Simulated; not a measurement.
The numbers below are computed, except where a source is named.
The calcium ion Ca4+, configuration [Ne] 3p4 3d2 (not the ground configuration).

Level of theory: scalar-relativistic Kohn-Sham, SCAN, spin-polarised, spherical densities, finite nucleus; open shells are filled with parallel spins first; meta-GGA in the generalised Kohn-Sham scheme; Fermi nuclear charge, rms radius 3.4776 fm (a radial shooting solver on a logarithmic mesh with Libxc functionals).

Energy parts (eV):
| part | energy |
|---|---|
| total | -18284.654 |
| kinetic | 18412.059 |
| electron-nucleus | -42516.287 |
| Hartree | 6756.455 |
| exchange-correlation | -936.880 |

Orbitals (lengths in bohr, moments of r in powers of bohr; <r^-3> diverges for s and p1/2; r(90%) holds 90 % of the orbital's charge):
orbital  occ.  eigenvalue (eV)      <r^4>   <1/r>  <r^-3>  r(90%)
1s up       1        -4036.736  0.0001630   19.74       -   0.137
1s down     1        -4035.815  0.0001629   19.74       -   0.137
2s up       1        -484.2764    0.04297   4.074       -   0.564
2s down     1        -482.6605    0.04213   4.078       -   0.562
2p up       3        -402.9472    0.03606   3.966   189.1   0.538
2p down     3        -401.0541    0.03520   3.971   189.5   0.535
3p up       3         -83.0729      3.681   1.188   24.13    1.72
3p down     1         -74.9061      4.152   1.159   22.85    1.77
3d up       2         -51.4886      6.466  0.9786   2.098    1.99

The highest occupied level is 3d up at -51.489 eV. The spin density at the nucleus is -1.0941 e/bohr^3 (1s -0.8020, 2s -0.2921). Summed over all electrons, <r^2> = 11.00 bohr^2, which gives a Langevin (diamagnetic) susceptibility term of -8.71 x 10^-6 cm^3/mol. The electron density at the nucleus is 6126 e/bohr^3 (large components only).

Empty levels of this run are not shown, since the potential may be unsettled where no density lies.

Timing: the calculation behind this took 0.19 s of wall time on one thread (processor not recorded).
